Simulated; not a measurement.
Q: Coherent X-ray form factor from a spherical all-electron density. Calculated with a radial shooting solver on a logarithmic mesh with Libxc functionals: scalar-relativistic Kohn-Sham, PBE, spin-unpolarised, spherical densities, finite nucleus; Fermi nuclear charge, rms radius of each element as measured or else 0.836 A^(1/3) + 0.57 fm.

sin(theta)/lambda (1/angstrom)  f0 (electrons)
0.05                                   100.759
0.1                                     97.517
0.15                                    93.199
0.2                                     88.462
0.25                                    83.624
0.3                                     78.859
0.4                                     70.043
0.5                                     62.582
0.6                                     56.454
0.8                                     47.166
1                                       40.458
1.25                                    34.184
1.5                                     29.181
2                                       21.376

The species is in the configuration that NIST lists as its ground one. Which atom or ion scatters so?

A: The lawrencium ion Lr+, [Rn] 5f14 7s2. Extrapolating in s^2 from the first two rows gives f0(0) = 101.8, near the electron count 102; among species with that count, the fall with angle is slower the higher Z, and the table is that of Z = 103; from so few rows the species is fixed only to a neighbour or two.

Run time: the run behind this needed 0.19 s on one thread (processor not recorded).
